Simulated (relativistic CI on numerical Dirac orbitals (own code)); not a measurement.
## Slater and spin-orbit integrals, Mc²⁴⁺

Computed by Dirac-Coulomb-Breit CI, separate exchange-only KLI orbitals for each configuration, model QED (radiative potential, 1s self-energy scaled to tabulated hydrogen-like ionisation energies up to Z = 110 and extrapolated), unscaled Slater integrals (own radial code, finite nucleus).

Slater integrals F^k, G^k are unscaled and averaged over j, outside the closed core [Xe] 4f14 5d10 6p6; ζ comes from projecting the Hamiltonian with its Breit term on Σ l·s of the shell.

- 5f5.6s2: F^2(5f,5f) = 174070, F^4(5f,5f) = 118310, F^6(5f,5f) = 89033, ζ(5f) = 22281 cm⁻¹; <r>(5f) = 0.5864, <r^2>(5f) = 0.3916 (bohr units).
- 5f7: F^2(5f,5f) = 172880, F^4(5f,5f) = 117450, F^6(5f,5f) = 88355, ζ(5f) = 21835 cm⁻¹; <r>(5f) = 0.5906, <r^2>(5f) = 0.3973 (bohr units).
- 5f6.6s: F^2(5f,5f) = 173470, F^4(5f,5f) = 117880, F^6(5f,5f) = 88694, ζ(5f) = 22057, G^3(5f,6s) = 65025 cm⁻¹; <r>(5f) = 0.5885, <r^2>(5f) = 0.3944, <r>(6s) = 0.7781, <r^2>(6s) = 0.6716 (bohr units).

Averages of the first 7 configurations, taken without configuration mixing, which lowers the lowest level and can move excited configurations by several eV; other configurations of the list can lie among them:

| Configuration | Parity | States | Average energy above the lowest level (eV) |
| --- | --- | --- | --- |
| 5f5.6s2 | odd | 2002 | 32.8 |
| 5f7 | odd | 3432 | 93.9 |
| 5f6.6s | even | 6006 | 61.9 |
| 5f6.7s | even | 6006 | 360.9 |
| 5f4.6s2.7s | even | 2002 | 306.5 |
| 5f5.6s.7s | odd | 8008 | 332.3 |
| 5f3.6s2.7s2 | odd | 364 | 590.8 |

The run behind this took 2.7 s (wall time) on one thread (processor not recorded).
